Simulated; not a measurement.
Reaction (formal exchange of groups at the Si–Si bond): `O[SiH2][SiH2]Br` + `C[SiH2]O` → `C[SiH](O)[SiH2]O` + `[SiH3]Br`

Gas-phase electronic energies from the program, PBE0-D4/def2-TZVP geometries. CBS: MP2 limit from def2 TZ/QZ plus the TZ coupled-cluster correction, frozen cores. This one scheme is used for every species. DFT in def2-TZVPP. For Br outer-core shells are correlated without core-valence functions, which leaves a few kJ/mol of doubt a bond. Scalar relativity is left out up to krypton. Each species was taken in one conformer, which may not be the lowest.

| species | PBE0 energy (Eh) |
| --- | --- |
| `O[SiH2][SiH2]Br` | -3230.88617 |
| `C[SiH2]O` | -406.28724 |
| `C[SiH](O)[SiH2]O` | -772.09774 |
| `[SiH3]Br` | -2865.07213 |

(1) Work out ΔE.

Largest T1 diagnostic among the species: 0.012.

Results:

(1) ΔE = (-772.09774) + (-2865.07213) − (-3230.88617) − (-406.28724) = 0.00354 Eh = +9.3 kJ/mol. CCSD(T)/CBS gives +9.9 kJ/mol.

Wall-clock times of runs on species here: PBE0-D4/def2-TZVP vibrational analysis (3 runs), 20 s to 2.1 min each. They ran on 2 to 4 threads of Arm Neoverse V1 (where recorded). Some shared hosts; development build.
